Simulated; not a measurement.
Correlation energies from several functionals, in hartree. Species: Ti4+ [Ar]; Ba [Xe] 6s2; Fr4+ [Hg] 6p3; Cu+ [Ar] 3d10. Method: non-relativistic Kohn-Sham, PBE, spin-polarised, spherical densities, point nucleus; computed with a radial shooting solver on a logarithmic mesh with Libxc functionals. Every spin shell is full or empty, so the densities are truly spherical. Functionals are evaluated on that one density, not self-consistently.

| functional | Ti4+ | Ba | Fr4+ | Cu+ |
|---|---|---|---|---|
| PW92 | -1.5857 | -5.3562 | -8.8839 | -2.5138 |
| PZ | -1.5827 | -5.3572 | -8.8909 | -2.5092 |
| Wigner | -0.95744 | -2.9696 | -4.4537 | -1.4921 |
| Chachiyo | -1.5602 | -5.2879 | -8.7901 | -2.4748 |
| PBEsol | -0.88812 | -3.4026 | -5.8445 | -1.5187 |
| LYP | -0.81472 | -2.8321 | -4.5716 | -1.3502 |
| P86 | -0.87775 | -3.4225 | -5.8721 | -1.5020 |
| PW91 | -0.84359 | -3.2492 | -5.6107 | -1.4399 |
| AM05 | -1.4454 | -4.9953 | -8.3879 | -2.3143 |
| TPSS | -0.77004 | -3.0117 | -5.2202 | -1.3293 |
| revTPSS | -0.78479 | -3.0496 | -5.2604 | -1.3502 |
| SCAN | -0.74924 | -3.0165 | -5.2518 | -1.3407 |
| r2SCAN | -0.75694 | -3.0357 | -5.2707 | -1.3474 |
| Tao-Mo | -0.71181 | -2.9105 | -5.1125 | -1.2637 |

Run times: 4 timed runs behind this needed 0.09 to 0.23 s of wall time each, on one thread (processor not recorded).
